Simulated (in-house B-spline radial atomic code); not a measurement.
Ionisation energies along the 56-electron series, configuration [Kr] 4d10 4f10, as differences of self-consistent energies. NIST's values go from ground level to ground level; the uncertainty of those that are theory runs from under 0.1 % in few-electron ions to several per cent in heavy many-electron ones. Computed with an all-electron radial atomic-structure program (B-spline basis): non-relativistic Hartree-Fock, average of the configuration, point nuclei.

This level leaves out relativity, spin-orbit splitting included, which matters for heavy ions.

```
  ion  configuration after  ionisation energy (eV)  IE/(q+1)² (eV)  -ε less Coulomb ΔSCF (eV)  tabulated value (eV)    tabulated kind  computed minus tabulated (eV)
Th34+        [Kr] 4d10 4f9                  1427.2          1.1651                       3.68                  1380  tabulated theory                           47.2
Pa35+        [Kr] 4d10 4f9                  1502.2          1.1591                     3.6886                  1450  tabulated theory                           52.2
 U36+        [Kr] 4d10 4f9                  1578.8          1.1533                     3.6969                  1520  tabulated theory                           58.8
Np37+        [Kr] 4d10 4f9                  1657.2          1.1477                     3.7049                  1590  tabulated theory                           67.2
Pu38+        [Kr] 4d10 4f9                  1737.4          1.1423                     3.7127                  1660  tabulated theory                           77.4
Am39+        [Kr] 4d10 4f9                  1819.3           1.137                     3.7203                  1730  tabulated theory                           89.3
Cm40+        [Kr] 4d10 4f9                  1902.9           1.132                     3.7276                  1810  tabulated theory                           92.9
Bk41+        [Kr] 4d10 4f9                       ?               ?                          ?                     ?  tabulated theory                              ?
Cf42+        [Kr] 4d10 4f9                       ?               ?                          ?                     ?  tabulated theory                              ?
Es43+        [Kr] 4d10 4f9                  2164.2          1.1179                     3.7483                  2040  tabulated theory                          124.2
Fm44+        [Kr] 4d10 4f9                       ?               ?                          ?                     ?  tabulated theory                              ?
Md45+        [Kr] 4d10 4f9                  2347.0          1.1092                     3.7612                  2200  tabulated theory                          147.0
No46+        [Kr] 4d10 4f9                  2441.0           1.105                     3.7673                  2290  tabulated theory                          151.0
Lr47+        [Kr] 4d10 4f9                  2536.7           1.101                     3.7733                  2380  tabulated theory                          156.7
```

(1) Fill in the row of Bk41+.

(2) Fill in the row of Cf42+.

(3) Fill in the row of Fm44+.

## Answers

(1) ionisation energy (eV): 1988.2; IE/(q+1)² (eV): 1.1271; -ε less Coulomb ΔSCF (eV): 3.7347; tabulated value (eV): 1890; computed minus tabulated (eV): 98.2.

(2) ionisation energy (eV): 2075.3; IE/(q+1)² (eV): 1.1224; -ε less Coulomb ΔSCF (eV): 3.7416; tabulated value (eV): 1960; computed minus tabulated (eV): 115.3.

(3) ionisation energy (eV): 2254.7; IE/(q+1)² (eV): 1.1134; -ε less Coulomb ΔSCF (eV): 3.7548; tabulated value (eV): 2120; computed minus tabulated (eV): 134.7.

Run times: 28 timed runs behind this needed 0.05 to 0.26 s of wall time each (median 0.09 s), on one thread (processor not recorded).
